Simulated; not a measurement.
`CC(O)[SeH]` + `C=N` → `C=NC(C)O` + H₂Se  (substitution at a C–Se bond)

Isolated molecules relaxed with PBE0-D4/def2-TZVP; ΔE leaves out vibrations. CBS: MP2 limit from def2 TZ/QZ plus the TZ coupled-cluster correction, frozen cores. This one scheme is used for every species. For Se outer-core shells are correlated without core-valence functions, which leaves a few kJ/mol of doubt a bond. Scalar relativity is left out up to krypton. One conformer a species, not always the lowest.

`CC(O)[SeH]`:

Z-matrix (Å, degrees):
```
C
C 1 1.511
H 1 1.090 2 111.1
H 1 1.097 2 110.0 3 119.7
H 1 1.092 2 110.5 3 -120.9
O 2 1.406 1 112.3 3 -179.7
Se 2 1.956 1 112.6 3 57.8
H 2 1.098 1 110.2 3 -55.7
H 6 0.963 2 107.9 1 46.9
H 7 1.469 2 94.2 1 53.8
```

`C=N`:

Cartesian coordinates in Å:
```
C 0.143 -0.355 -0.076
N -0.282 0.536 0.707
H 0.222 -0.248 -1.164
H 0.463 -1.312 0.339
H -0.546 1.378 0.194
```

`C=NC(C)O`:

```xyz
12

C    -0.847    1.462   -1.022
N     0.037    0.575   -0.918
C     0.347    0.068    0.401
C    -0.120   -1.371    0.501
O     1.727    0.192    0.617
H    -1.101    1.854   -2.007
H    -1.389    1.875   -0.161
H    -0.126    0.673    1.189
H     0.327   -1.965   -0.300
H     0.185   -1.786    1.463
H    -1.206   -1.438    0.412
H     2.165   -0.140   -0.174
```

H₂Se:

Z-matrix (Å, degrees):
```
Se
H 1 1.467
H 1 1.467 2 91.2
```

```
     species  HF/CBS(def2) energy (Eh)
`CC(O)[SeH]`               -2554.04633
       `C=N`                 -94.07691
  `C=NC(C)O`                -247.07715
        H₂Se               -2401.05864
```

Q: Work out ΔE.

A: ΔE = (-247.07715) + (-2401.05864) − (-2554.04633) − (-94.07691) = -0.01255 Eh = -7.9 kcal/mol. CCSD(T)/CBS gives -5.2 kcal/mol.

Largest T1 diagnostic among the species: 0.012.

In def2-TZVPP, CCSD(T) changes the Hartree–Fock value by +2.2 kcal/mol (the triples alone add +0.2 kcal/mol) and MP2 changes it by +2.8 kcal/mol.

Wall times of runs on species here (3 to 12 atoms): PBE0-D4/def2-TZVPP single point (4 runs), 0.56 to 2.2 s each on 2 to 4 threads; PBE0-D4/def2-TZVP vibrational analysis (2 runs), 4.5 to 11 s each on 2 threads; PBE0-D4/def2-TZVP relaxation (4 runs), 3.7 to 23 s each on 2 to 4 threads; CCSD(T)/def2-TZVPP single point (4 runs), 1.4 s to 2.4 min each on 2 to 4 threads. They ran on AMD EPYC 7R13 or Arm Neoverse V2 (where recorded). Some hosts were shared, and the program was a development build.
